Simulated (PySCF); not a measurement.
From one molecule to another.

First species: C₃H₄F₂O.
SMILES: `FC[C@@H]1O[C@@H]1F`

Second species: Ga(OCMe2)Et3, C₉H₂₁GaO.
SMILES: `C[CH2][Ga]([CH2]C)([CH2]C)<-[O]=C(C)C`

Levels: PBE0/def2-SVPD for HOMO energy, LUMO energy, HOMO–LUMO gap and static isotropic polarisability; TDDFT PBE0/def2-SVPD for lowest singlet excitation; TDA PBE0/def2-SVPD for lowest triplet excitation (Tamm–Dancoff). Geometries: PBE0-D3(BJ)/def2-SVP. Each structure is a single optimised conformer of the isolated species, non-relativistic unless stated. Electronic properties by PySCF.

Dipoles, sizes and rotational constants follow the conformer. The torsions of the flexible species, by atom-mapped SMILES:
- `[F:1][CH2:2][C@@H:3]1[O:4][C@@H:5]1[F:6]`: F1–C2–C3–O4 174°

(1) Which of the two has the higher HOMO–LUMO gap, and by how much?

(2) Which has the higher LUMO energy?

(3) Which has the higher static isotropic polarisability?

(4) Which of the two has the higher T1 energy, and by how much?

(5) Which has the higher HOMO energy?

(6) Which of the two has the higher S1 energy, and by how much?

Results:

(1) The first: 9.67 eV against 4.51 eV, a difference of 5.16 eV.

(2) The first: 0.73 eV against -1.64 eV, a difference of 2.37 eV.

(3) The second: 145.3 au against 40.6 au, a difference of 104.7 au.

(4) The first: 7.68 eV against 3.50 eV, a difference of 4.18 eV.

(5) The second: -6.15 eV against -8.94 eV, a difference of 2.79 eV.

(6) The first: 8.24 eV against 3.54 eV, a difference of 4.70 eV.

On the first: No computed singlet falls in the visible range (750 to 380 nm, 1.65 to 3.26 eV); S1 lies 4.98 eV above its blue end. The principal polarisabilities are 37.1, 38.4 and 46.3 au; their mean is the isotropic value.

On the second: The polarisability is 21.52 Å³ as a volume (1 au = 0.148185 Å³), or 1.27 au for each of the 114 electrons. The principal polarisabilities are 139.5, 140.5 and 155.7 au; their mean is the isotropic value. The calculation is non-relativistic and has no spin–orbit coupling, an omission that weighs most on gallium.

Run times: of two timed runs behind this (TDDFT PBE0/def2-SVPD; inputs of 10 to 32 atoms), the shorter took 83 s of wall time and the longer 1.9 min, on 1 to 2 threads of AMD EPYC 9R45 (where recorded). Some hosts were shared with other jobs, which can slow a run.
